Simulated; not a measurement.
`[CH3][GeH2][CH](F)F` + `BCO` → `BCOC(F)F` + `[CH3][GeH3]`  (substitution at a C–Ge bond)

Calculated with an electronic-structure code (gas phase, PBE0-D4/def2-TZVP geometries, no zero-point term in ΔE). CCSD(T)/CBS is the MP2 limit (def2-TZVPP, def2-QZVPP) plus CCSD(T) − MP2 in def2-TZVPP, frozen cores. For Ge outer-core shells are correlated without core-valence functions, which leaves a few kJ/mol of doubt a bond. Scalar relativity is left out up to krypton. Each species was taken in one conformer, which may not be the lowest. Close contacts that the SMILES don't draw, and that count in the energies: O···B 1.68 Å in `BCO`.

`[CH3][GeH2][CH](F)F`:

Z-matrix (Å, degrees):
```
C
Ge 1 1.948
H 1 1.091 2 110.4
H 1 1.091 2 110.5 3 -120.0
H 1 1.090 2 109.8 3 119.9
C 2 1.999 1 108.4 3 -178.1
H 2 1.539 1 111.7 3 63.8
H 2 1.536 1 112.0 3 -60.2
F 6 1.366 2 109.8 1 55.6
F 6 1.363 2 110.9 1 174.0
H 6 1.096 2 114.2 1 -64.7
```

`BCO`:

Cartesian coordinates in Å:
```
B -0.466 -0.417 0.642
C 0.650 0.477 0.041
O -0.510 0.272 -0.885
H -1.317 0.069 1.323
H -0.357 -1.607 0.546
H 1.564 0.070 -0.382
H 0.717 1.540 0.246
H -0.280 -0.405 -1.530
```

`BCOC(F)F`:

Z-matrix (Å, degrees):
```
C
O 1 1.429
B 1 1.551 2 118.2
H 1 1.099 2 105.1 3 -118.1
H 1 1.100 2 110.4 3 130.4
C 2 1.347 1 114.1 3 -67.9
H 3 1.195 1 122.8 2 0.3
H 3 1.195 1 117.3 2 -177.9
F 6 1.363 2 111.0 1 -71.9
F 6 1.337 2 107.7 1 171.0
H 6 1.098 2 113.9 1 49.2
```

`[CH3][GeH3]`:

Z-matrix (Å, degrees):
```
C
Ge 1 1.953
H 1 1.091 2 110.3
H 1 1.090 2 110.3 3 120.0
H 1 1.090 2 110.3 3 -120.0
H 2 1.539 1 110.4 3 -59.8
H 2 1.539 1 110.4 3 60.2
H 2 1.539 1 110.4 3 -179.8
```

| species | CCSD(T)/CBS(def2) energy (Eh) |
| --- | --- |
| `[CH3][GeH2][CH](F)F` | -2355.39725 |
| `BCO` | -140.98918 |
| `BCOC(F)F` | -378.62708 |
| `[CH3][GeH3]` | -2117.76728 |

(1) Work out ΔE.

Largest T1 diagnostic among the species: 0.012.

Results:

(1) ΔE = (-378.62708) + (-2117.76728) − (-2355.39725) − (-140.98918) = -0.00793 Eh = -0.22 eV.

From PBE to PBE0 (25 % exact exchange), in def2-TZVPP and without D4, ΔE moves by −0.12 eV. In def2-TZVPP, CCSD(T) changes the Hartree–Fock value by +0.51 eV (the triples alone add +0.06 eV) and MP2 changes it by +0.57 eV.

Wall-clock times of runs on species here (8 to 11 atoms): PBE0-D4/def2-TZVPP single point (4 runs), 1.6 to 3 s each; MP2/def2-QZVPP single point (4 runs), 10 to 29 s each; PBE0-D4/def2-TZVP relaxation (4 runs), 9.5 to 29 s each; PBE0-D4/def2-TZVP vibrational analysis (3 runs), 49 s to 2.1 min each; CCSD(T)/def2-TZVPP single point (4 runs), 20 s to 5.2 min each. They ran on 2 to 4 threads of Arm Neoverse V2 (where recorded). Some hosts were shared with other jobs. The program was a development build.
